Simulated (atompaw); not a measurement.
**Pseudopotential generation for caesium: PAW (atompaw), PBE, scalar-relativistic.**

```
Element                 : caesium
Generator               : atompaw 4.2.0.5
Type                    : PAW
Functional              : PBE
Relativity              : scalar-relativistic
Frozen core             : [Xe]
Valence charge          : 1
Reference configuration : 5d0 6s1 6p0
Partial waves           : 6s (bound): rc 3.00 bohr; 6s channel at 2.5 Ry: rc 3.00 bohr; 6p (bound, empty): rc 3.00 bohr; 6p channel at 0.8 Ry: rc 3.00 bohr; 5d (bound, empty): rc 3.00 bohr; 5d channel at 0.5 Ry: rc 3.00 bohr
Local potential         : troulliermartins scheme with l = 3 at 0 Ry, radius 2.85 bohr
Core correction         : smooth core density matched at 2.25 bohr
Augmentation charge     : sinc compensation charge, radius 2.25 bohr; PAW radius 3.00 bohr; waves and projectors: custom rrkj vanderbiltortho
```

All-electron outer shells of the reference configuration (PBE, scalar-relativistic, ld1.x):

| shell | level (eV) | outermost node (bohr) | outermost maximum (bohr) |
| --- | --- | --- | --- |
| 5s | -26.73 | 0.82 | 1.54 |
| 5p | -13.52 | 0.89 | 1.79 |
| 6s | -2.09 | 2.11 | 4.80 |
| 6p | -0.74 | 2.61 | 6.72 |
| 5d | -0.38 | 1.06 | 3.51 |

Problem. Does the generator finish with these settings?

Solution. No. atompaw 4.2.0.5 stopped with "atompaw: The overlap operator has at least one negative eigenvalue!": the overlap operator built from these waves and projectors is not positive definite.

Cost: the atompaw run behind this lasted 8.5 s of wall time on one thread (processor not recorded).
